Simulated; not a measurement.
# Relaxing a trial structure of CH6GeOSn

The starting geometry of this gas-phase singlet was optimised with GFN2-xTB.

| atom | x (Å) | y (Å) | z (Å) |
| --- | --- | --- | --- |
| C | -1.0321 | 1.1220 | -0.9168 |
| Ge | -0.9018 | -3.3244 | -0.7556 |
| O | -1.8658 | -1.9834 | -1.2160 |
| Sn | -2.7211 | -0.1990 | -1.6572 |
| H | -1.2968 | 1.5886 | 0.0393 |
| H | -0.1332 | 0.5216 | -0.7549 |
| H | -0.7842 | 1.9294 | -1.6135 |
| H | 0.2827 | -3.3793 | -1.6775 |
| H | -0.4738 | -3.1299 | 0.6704 |
| H | -1.7582 | -4.5524 | -0.8972 |

Question: Where would you expect an optimisation with BLYP-D3(BJ)/def2-SVP to take it?

Answer: It keeps its bonds.

The energy falls by 0.30 eV over 24 steps:

```csv
step,E − E(last) (eV)
1,0.302
4,0.109
6,0.072
9,0.021
11,0.012
14,0.003
16,0.001
19,0.000
21,0.000
24,0.000
```

Final geometry (Å):

| atom | x (Å) | y (Å) | z (Å) |
| --- | --- | --- | --- |
| C | -0.8877 | 0.7040 | -0.9761 |
| Ge | -1.0200 | -2.9147 | -0.6707 |
| O | -2.4093 | -2.0785 | -1.4612 |
| Sn | -2.7989 | -0.1126 | -1.8619 |
| H | -0.8212 | 0.4194 | 0.0957 |
| H | -0.0140 | 0.2578 | -1.4972 |
| H | -0.8290 | 1.8080 | -1.0581 |
| H | 0.2946 | -2.6451 | -1.4664 |
| H | -0.8515 | -2.4108 | 0.7961 |
| H | -1.3473 | -4.4344 | -0.6792 |

Frequencies at the end are all real (lowest 77 cm⁻¹). Atoms past krypton carry core potentials, without spin–orbit terms. Run with an electronic-structure code, 50 s on 2 threads of Arm Neoverse V1, with other jobs on the host.
